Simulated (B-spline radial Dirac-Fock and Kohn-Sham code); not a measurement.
# Relativistic shifts of the levels of Bk⁶⁺

System: Bk⁶⁺, configuration [Rn] 5f5.

Both columns are ΔSCF binding energies of the configuration average from a radial B-spline solver: non-relativistic Hartree-Fock with a point nucleus, and Dirac-Fock with a finite nucleus and the Coulomb interaction alone, averaged over the two j levels with weights 2j+1.

```csv
shell,Hartree-Fock (eV),Dirac-Fock (eV),shift (eV),shift (%)
1s,112858.9,132532.5,+19673.60,+17.43
2s,20006.6,25489.7,+5483.09,+27.41
2p,19367.3,21265.2,+1897.85,+9.80
3s,5257.6,6679.2,+1421.59,+27.04
3p,4942.3,5488.6,+546.32,+11.05
3d,4359.1,4325.6,-33.56,-0.77
4s,1465.4,1859.3,+393.84,+26.88
4p,1315.9,1460.3,+144.40,+10.97
4d,1038.3,1023.7,-14.59,-1.40
4f,650.5,600.7,-49.74,-7.65
5s,403.0,502.2,+99.23,+24.62
5p,340.4,371.3,+30.89,+9.08
5d,227.9,219.5,-8.43,-3.70
5f,100.6,89.17,-11.44,-11.37
6s,119.4,141.2,+21.79,+18.25
6p,96.75,102.1,+5.40,+5.58
```

Relativity binds 1s, 2s, 2p, 3s, 3p, 4s, 4p, 5s, 5p, 6s, 6p more strongly, among those listed most of all 2s in relative terms, and 3d, 4d, 4f, 5d, 5f more weakly, because the contracted s and p shells screen the nucleus better.

Values without a named source are computed, but for edge energies of neutral atoms, which are taken from tables.
